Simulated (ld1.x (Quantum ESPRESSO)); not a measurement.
**Logarithmic derivatives: actinium (Ac), PAW**

* Element: Ac
* Generator: ld1.x (Quantum ESPRESSO) 7.5
* Type: PAW
* Functional: BLYP
* Relativity: scalar-relativistic
* Frozen core: [Xe] 4f14 5d10
* Valence charge: 11
* Reference configuration: 6s2 6p6 6d2 7s1 7p0
* Partial waves: 6s (bound): rcut 2.50, rcutus 2.95 bohr; 7s (bound): rcut 2.50, rcutus 2.95 bohr; 6p (bound): rcut 2.55, rcutus 3.25 bohr; 7p (bound, empty): rcut 2.55, rcutus 3.25 bohr; 6d (bound): rcut 3.85, rcutus 4.25 bohr; 6d channel at 2.05 Ry: rcut 3.85, rcutus 4.25 bohr; 5f channel at 0.1 Ry: rcut 3.75, rcutus 4.55 bohr
* Local potential: all-electron potential smoothed inside 2.45 bohr (lloc = -1)
* Core correction: Bessel-smoothed model core inside 1.85 bohr
* Augmentation charge: BESSEL, radius 2.35 bohr

The phase is arctan(r·u′/u) with u = r·R(r), unwrapped; energies in Ry, scanned from -5 to 5 Ry. A pole is an energy at which the radial function vanishes at the test radius. The pseudo phase is shifted by a multiple of π to meet the all-electron one at the reference energy, and phase errors are pseudo minus all-electron; the curves can meet again beyond the range given. Levels narrower than the energy grid can be missing from the lists of poles.

| channel | radius (bohr) | reference energy (Ry) | poles, all-electron | poles, pseudo | unbroken range about the reference energy with phases within 0.05 rad | phase error 1 Ry above the reference energy (rad) |
| --- | --- | --- | --- | --- | --- | --- |
| s | 4.98 | -0.26 | 0.12, 2.53 | 0.12, 2.56 | below 3.9 | +0.001 |
| d | 4.98 | -0.12 | 0.04, 1.84, 4.80 | 0.04, 1.84, 4.19 | below 0.7 | -0.073 |
| f | 4.98 | 0.10 | 0.10, 1.40, 3.65 | 0.10, 2.12, 3.85 | 0.1 to 0.2 | +1.829 |

The ghost test of this file was not conclusive. Its overlap operator is not positive definite in a basis up to 400 Ry (lowest eigenvalue p -0.12), so the file is unfit for use: the generalised eigenproblem breaks down once the basis is large enough, and its test numbers describe a broken file.

Phases in the d channel:

```json
{"E (Ry)": "-5.00", "all-electron": "1.480", "pseudo": "1.480"}
{"E (Ry)": "-4.74", "all-electron": "1.478", "pseudo": "1.478"}
{"E (Ry)": "-4.48", "all-electron": "1.475", "pseudo": "1.475"}
{"E (Ry)": "-4.22", "all-electron": "1.472", "pseudo": "1.472"}
{"E (Ry)": "-3.96", "all-electron": "1.469", "pseudo": "1.469"}
{"E (Ry)": "-3.70", "all-electron": "1.465", "pseudo": "1.465"}
{"E (Ry)": "-3.44", "all-electron": "1.461", "pseudo": "1.461"}
{"E (Ry)": "-3.18", "all-electron": "1.457", "pseudo": "1.457"}
{"E (Ry)": "-2.92", "all-electron": "1.452", "pseudo": "1.452"}
{"E (Ry)": "-2.66", "all-electron": "1.446", "pseudo": "1.446"}
{"E (Ry)": "-2.40", "all-electron": "1.439", "pseudo": "1.439"}
{"E (Ry)": "-2.14", "all-electron": "1.431", "pseudo": "1.431"}
{"E (Ry)": "-1.88", "all-electron": "1.421", "pseudo": "1.421"}
{"E (Ry)": "-1.62", "all-electron": "1.409", "pseudo": "1.408"}
{"E (Ry)": "-1.36", "all-electron": "1.392", "pseudo": "1.392"}
{"E (Ry)": "-1.10", "all-electron": "1.370", "pseudo": "1.369"}
{"E (Ry)": "-0.84", "all-electron": "1.335", "pseudo": "1.334"}
{"E (Ry)": "-0.58", "all-electron": "1.267", "pseudo": "1.266"}
{"E (Ry)": "-0.32", "all-electron": "1.025", "pseudo": "1.023"}
{"E (Ry)": "-0.06", "all-electron": "-1.360", "pseudo": "-1.361"}
{"E (Ry)": "0.20", "all-electron": "-1.724", "pseudo": "-1.728"}
{"E (Ry)": "0.46", "all-electron": "-1.933", "pseudo": "-1.945"}
{"E (Ry)": "0.72", "all-electron": "-2.614", "pseudo": "-2.693"}
{"E (Ry)": "0.98", "all-electron": "-4.178", "pseudo": "-4.210"}
{"E (Ry)": "1.24", "all-electron": "-4.520", "pseudo": "-4.526"}
{"E (Ry)": "1.50", "all-electron": "-4.634", "pseudo": "-4.636"}
{"E (Ry)": "1.76", "all-electron": "-4.697", "pseudo": "-4.698"}
{"E (Ry)": "2.02", "all-electron": "-4.745", "pseudo": "-4.745"}
{"E (Ry)": "2.28", "all-electron": "-4.793", "pseudo": "-4.794"}
{"E (Ry)": "2.54", "all-electron": "-4.856", "pseudo": "-4.861"}
{"E (Ry)": "2.80", "all-electron": "-4.974", "pseudo": "-5.007"}
{"E (Ry)": "3.06", "all-electron": "-5.422", "pseudo": "-5.932"}
{"E (Ry)": "3.32", "all-electron": "-7.210", "pseudo": "-7.518"}
{"E (Ry)": "3.58", "all-electron": "-7.618", "pseudo": "-7.721"}
{"E (Ry)": "3.84", "all-electron": "-7.727", "pseudo": "-7.795"}
{"E (Ry)": "4.10", "all-electron": "-7.780", "pseudo": "-7.840"}
{"E (Ry)": "4.36", "all-electron": "-7.814", "pseudo": "-7.879"}
{"E (Ry)": "4.62", "all-electron": "-7.839", "pseudo": "-7.923"}
{"E (Ry)": "4.88", "all-electron": "-7.861", "pseudo": "-7.993"}
```

Run time: the calculation behind this took 10 s (wall time) on one thread (processor not recorded).
